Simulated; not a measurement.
The numbers below are computed, except where a source is named.
Te XXIX, 24 electrons, occupied as [Ar] 3d6. Code: a radial shooting solver on a logarithmic mesh with Libxc functionals. Model: scalar-relativistic Kohn-Sham, SCAN, spin-polarised, spherical densities, finite nucleus; open shells are filled with parallel spins first (spin-orbit coupling, left out, can overturn this in heavy ions); meta-GGA in the generalised Kohn-Sham scheme; Fermi nuclear charge, rms radius 4.7423 fm.

Normalised radial functions P(r) = r R(r), r in bohr:

```
   r/bohr * 2p down, o 3p up, + 3d down (the largest magnitude, 3.01, reaches the edge; | marks zero, & curves that meet)
 0.001676                             &
 0.002081                             &
 0.002603                             &
  0.00323                             &
 0.004042                             &*
 0.005016                             &*
 0.006275                             +&
 0.007788                             +o*
 0.009744                             +o *
  0.01219                             + o *
  0.01513                             +  o *
  0.01893                             +   o   *
  0.02349                             +    o    *
  0.02939                             |+    o      *
  0.03648                             |+      o        *
  0.04563                             | +       o          *
  0.05664                             |  +      o             *
  0.07085                             |    +    o                *
  0.08794                             |      +o                  *
     0.11                             |   o     +              *
   0.1365                           o |            +      *
   0.1708                    o        |             * +
    0.212              o              |       *         +
   0.2652           o                 |   *            +
   0.3292            o                |*            +
   0.4118                 o           *         +
   0.5111                      o      *     +
   0.6395                          o  *  +
   0.7936                            o*+
   0.9929                             &
```

2p down: eigenvalue -5503.9 eV, 0 radial nodes, <r> = 0.104 bohr, 90 % of the charge inside 0.169 bohr. 3p up: eigenvalue -1825.2 eV, 1 radial node at r = 0.128 bohr, <r> = 0.301 bohr, 90 % of the charge inside 0.448 bohr. 3d down: eigenvalue -1576.2 eV, 0 radial nodes, <r> = 0.274 bohr, 90 % of the charge inside 0.424 bohr.

The calculation behind this took 0.1 s (wall time) on one thread (processor not recorded).
